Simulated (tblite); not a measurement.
Parent: `[CH3:1][CH2:2][C@H:3]1[CH2:4][O:5][CH2:6][C:7](=[O:8])[SiH2:9]1` with C1–C2–C3–C4 175°, C2–C3–C4–O5 -177°, C3–C4–O5–C6 -83°, C4–O5–C6–C7 64°, O5–C6–C7–O8 154°, C6H12O2Si.

Structures optimised with GFN2-xTB, isolated species. One conformer each, not checked by frequencies here.

```
coordinate of the parent    value
                   C1–C2  1.522 Å
                   C2–C3  1.529 Å
                   C3–C4  1.535 Å
                   C4–O5  1.411 Å
                   O5–C6  1.403 Å
                   C6–C7  1.517 Å
                   C7=O8  1.209 Å
                  C7–Si9  1.924 Å
                  C3–Si9  1.910 Å
                C1–C2–C3   112.1°
                C2–C3–C4   110.7°
               C2–C3–Si9   114.1°
               C4–C3–Si9   108.6°
                C3–C4–O5   112.6°
                C4–O5–C6   115.6°
                O5–C6–C7   115.0°
                C6–C7–O8   121.3°
               C6–C7–Si9   116.7°
               O8–C7–Si9   121.9°
               C3–Si9–C7   104.9°
```

How does the shared frame change in `[CH2:1]=[CH:2][C@@H:3]1[CH2:4][O:5][CH2:6][C:7](=[O:8])[SiH2:9]1` with C1–C2–C3–C4 -139°, C2–C3–C4–O5 -65°, C3–C4–O5–C6 -83°, C4–O5–C6–C7 65°, O5–C6–C7–O8 154°, C6H10O2Si? Atoms pair as C1 = C1, C2 = C2, C3 = C3, C4 = C4, O5 = O5, C6 = C6, C7 = C7, O8 = O8, Si9 = Si9 (parent first).

| parent | relative | value in the relative | change |
| --- | --- | --- | --- |
| C1–C2 | C1=C2 | 1.320 Å | -0.202 |
| C2–C3 | C2–C3 | 1.494 Å | -0.035 |
| C3–C4 | C3–C4 | 1.536 Å | +0.001 |
| C4–O5 | C4–O5 | 1.411 Å | 0.000 |
| O5–C6 | O5–C6 | 1.403 Å | 0.000 |
| C6–C7 | C6–C7 | 1.518 Å | +0.001 |
| C7=O8 | C7=O8 | 1.209 Å | 0.000 |
| C7–Si9 | C7–Si9 | 1.926 Å | +0.002 |
| C3–Si9 | C3–Si9 | 1.919 Å | +0.009 |
| C1–C2–C3 | C1–C2–C3 | 124.7° | +12.6 |
| C2–C3–C4 | C2–C3–C4 | 110.2° | -0.5 |
| C2–C3–Si9 | C2–C3–Si9 | 110.1° | -4.0 |
| C4–C3–Si9 | C4–C3–Si9 | 108.6° | 0.0 |
| C3–C4–O5 | C3–C4–O5 | 112.9° | +0.3 |
| C4–O5–C6 | C4–O5–C6 | 115.6° | 0.0 |
| O5–C6–C7 | O5–C6–C7 | 115.1° | +0.1 |
| C6–C7–O8 | C6–C7–O8 | 121.2° | -0.1 |
| C6–C7–Si9 | C6–C7–Si9 | 116.6° | -0.1 |
| O8–C7–Si9 | O8–C7–Si9 | 122.1° | +0.2 |
| C3–Si9–C7 | C3–Si9–C7 | 105.1° | +0.2 |

Of the parent's bonds, C1–C2 changes most (-0.202 Å). Point group C1 → C1.

How does the shared frame change in `[CH3:1][S:2][CH2:3][C@H:4]1[CH2:5][O:6][CH2:7][C:8](=[O:9])[SiH2:10]1` with C1–S2–C3–C4 79°, S2–C3–C4–C5 66°, C3–C4–C5–O6 103°, C4–C5–O6–C7 85°, C5–O6–C7–C8 -69°, O6–C7–C8–O9 175°, C6H12O2SSi? Atoms pair as C2 = C3, C3 = C4, C4 = C5, O5 = O6, C6 = C7, C7 = C8, O8 = O9, Si9 = Si10 (parent first).

| parent | relative | value in the relative | change |
| --- | --- | --- | --- |
| C2–C3 | C3–C4 | 1.519 Å | -0.010 |
| C3–C4 | C4–C5 | 1.534 Å | -0.001 |
| C4–O5 | C5–O6 | 1.419 Å | +0.008 |
| O5–C6 | O6–C7 | 1.405 Å | +0.002 |
| C6–C7 | C7–C8 | 1.515 Å | -0.002 |
| C7=O8 | C8=O9 | 1.206 Å | -0.003 |
| C7–Si9 | C8–Si10 | 1.920 Å | -0.004 |
| C3–Si9 | C4–Si10 | 1.918 Å | +0.008 |
| C2–C3–C4 | C3–C4–C5 | 111.5° | +0.8 |
| C2–C3–Si9 | C3–C4–Si10 | 110.6° | -3.5 |
| C4–C3–Si9 | C5–C4–Si10 | 106.7° | -1.9 |
| C3–C4–O5 | C4–C5–O6 | 111.6° | -1.0 |
| C4–O5–C6 | C5–O6–C7 | 114.1° | -1.5 |
| O5–C6–C7 | O6–C7–C8 | 110.8° | -4.2 |
| C6–C7–O8 | C7–C8–O9 | 123.7° | +2.4 |
| C6–C7–Si9 | C7–C8–Si10 | 109.5° | -7.2 |
| O8–C7–Si9 | O9–C8–Si10 | 126.8° | +4.9 |
| C3–Si9–C7 | C4–Si10–C8 | 101.6° | -3.3 |

Of the parent's bonds, C2–C3 changes most (-0.010 Å). Bonds of the relative outside the shared frame: C1–S2 1.815, S2–C3 1.828 Å. Point group C1 → C1.

How does the shared frame change in `[CH3:1][CH2:2][C@@H:3]1[SiH2:4][C:5](=[O:6])[CH2:7][O:8][C:9]1=[O:10]` with C1–C2–C3–Si4 -169°, C2–C3–Si4–C5 178°, C3–Si4–C5–O6 -159°, Si4–C5–C7–O8 36°, C5–C7–O8–C9 -56°, C6H10O3Si? Atoms pair as C1 = C1, C2 = C2, C3 = C3, C4 = C9, O5 = O8, C6 = C7, C7 = C5, O8 = O6, Si9 = Si4 (parent first).

```
   parent   relative  value in the relative  change
    C1–C2      C1–C2                1.525 Å  +0.003
    C2–C3      C2–C3                1.529 Å   0.000
    C3–C4      C3–C9                1.505 Å  -0.030
    C4–O5      C9–O8                1.355 Å  -0.056
    O5–C6      O8–C7                1.409 Å  +0.006
    C6–C7      C7–C5                1.526 Å  +0.009
    C7=O8      C5=O6                1.205 Å  -0.004
   C7–Si9     C5–Si4                1.927 Å  +0.003
   C3–Si9     C3–Si4                1.914 Å  +0.004
 C1–C2–C3   C1–C2–C3                 112.1°     0.0
 C2–C3–C4   C2–C3–C9                 111.6°    +0.9
C2–C3–Si9  C2–C3–Si4                 115.2°    +1.1
C4–C3–Si9  C9–C3–Si4                 104.4°    -4.2
 C3–C4–O5   C3–C9–O8                 117.4°    +4.8
 C4–O5–C6   C9–O8–C7                 123.3°    +7.7
 O5–C6–C7   O8–C7–C5                 114.6°    -0.4
 C6–C7–O8   C7–C5–O6                 121.2°    -0.1
C6–C7–Si9  C7–C5–Si4                 113.0°    -3.7
O8–C7–Si9  O6–C5–Si4                 125.6°    +3.7
C3–Si9–C7  C3–Si4–C5                  96.5°    -8.4
```

Of the parent's bonds, C4–O5 changes most (-0.056 Å). Bonds of the relative outside the shared frame: C9=O10 1.199 Å. Point group C1 → C1.

How does the shared frame change in `[O:1]=[CH:2][CH2:3][C@H:4]1[CH2:5][O:6][CH2:7][C:8](=[O:9])[SiH2:10]1` with O1–C2–C3–C4 19°, C2–C3–C4–C5 -168°, C3–C4–C5–O6 -178°, C4–C5–O6–C7 -84°, C5–O6–C7–C8 60°, O6–C7–C8–O9 165°, C6H10O3Si? Atoms pair as C1 = C2, C2 = C3, C3 = C4, C4 = C5, O5 = O6, C6 = C7, C7 = C8, O8 = O9, Si9 = Si10 (parent first).

| parent | relative | value in the relative | change |
| --- | --- | --- | --- |
| C1–C2 | C2–C3 | 1.489 Å | -0.033 |
| C2–C3 | C3–C4 | 1.524 Å | -0.005 |
| C3–C4 | C4–C5 | 1.531 Å | -0.004 |
| C4–O5 | C5–O6 | 1.409 Å | -0.002 |
| O5–C6 | O6–C7 | 1.406 Å | +0.003 |
| C6–C7 | C7–C8 | 1.519 Å | +0.002 |
| C7=O8 | C8=O9 | 1.211 Å | +0.002 |
| C7–Si9 | C8–Si10 | 1.934 Å | +0.010 |
| C3–Si9 | C4–Si10 | 1.918 Å | +0.008 |
| C1–C2–C3 | C2–C3–C4 | 110.3° | -1.8 |
| C2–C3–C4 | C3–C4–C5 | 111.6° | +0.9 |
| C2–C3–Si9 | C3–C4–Si10 | 111.8° | -2.3 |
| C4–C3–Si9 | C5–C4–Si10 | 110.5° | +1.9 |
| C3–C4–O5 | C4–C5–O6 | 111.8° | -0.8 |
| C4–O5–C6 | C5–O6–C7 | 115.0° | -0.6 |
| O5–C6–C7 | O6–C7–C8 | 115.4° | +0.4 |
| C6–C7–O8 | C7–C8–O9 | 120.2° | -1.1 |
| C6–C7–Si9 | C7–C8–Si10 | 119.1° | +2.4 |
| O8–C7–Si9 | O9–C8–Si10 | 120.7° | -1.2 |
| C3–Si9–C7 | C4–Si10–C8 | 102.9° | -2.0 |

Of the parent's bonds, C1–C2 changes most (-0.033 Å). Bonds of the relative outside the shared frame: O1=C2 1.202 Å. Point group C1 → C1.

The numbers are calculated, not measured.

Timing: 5 timed runs behind this (GFN2-xTB geometry optimisation; inputs of 19 to 22 atoms) needed 0.66 to 2.6 s of wall time each (median 0.9 s), on one thread of Arm Neoverse N1 or Arm Neoverse V1. The hosts were shared with other jobs.
